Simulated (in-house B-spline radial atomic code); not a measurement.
Inner levels of lawrencium as electrons are removed. A shift is the extra binding of the orbital against the neutral atom ([Rn] 5f14 7s2 7p1). Computed with an all-electron radial atomic-structure program (B-spline basis): non-relativistic Hartree-Fock, average of the configuration, point nuclei.

This level leaves out relativity, spin-orbit splitting included, which matters for heavy ions.

```tsv
ion	configuration	shift of 3p (eV)	shift of 2s (eV)	shift of 4d (eV)	radius of 3p (bohr)	radius of 2s (bohr)	radius of 4d (bohr)	Σ<r²> (bohr²)	change of density at nucleus (bohr⁻³)
Lr53+	[Kr] 4d10 4f4	2488.7	2554.64	2231.52	0.14124	0.061098	0.28137	2.3634	-430.34
Lr54+	[Kr] 4d10 4f3	2592.39	2662.21	2314.39	0.14112	0.061099	0.27986	2.2697	-340.66
Lr55+	[Kr] 4d10 4f2	2697.27	2771.2	2398.06	0.141	0.0611	0.27835	2.1785	-249.02
Lr56+	[Kr] 4d10 4f1	2803.32	2881.59	2482.53	0.14088	0.061101	0.27686	2.0897	-155.46
Lr57+	[Kr] 4d10	2910.54	2993.4	2567.79	0.14075	0.061102	0.27538	2.0031	-59.964
Lr58+	[Kr] 4d9	3011.37	3105.36	2650.85	0.14061	0.061094	0.27397	1.9032	52.837
Lr59+	[Kr] 4d8	3113	3218.37	2734.49	0.14046	0.061085	0.2727	1.805	167.3
```

Cost: 8 timed runs behind this took 0.04 to 0.22 s of wall time each (median 0.07 s), on one thread (processor not recorded).
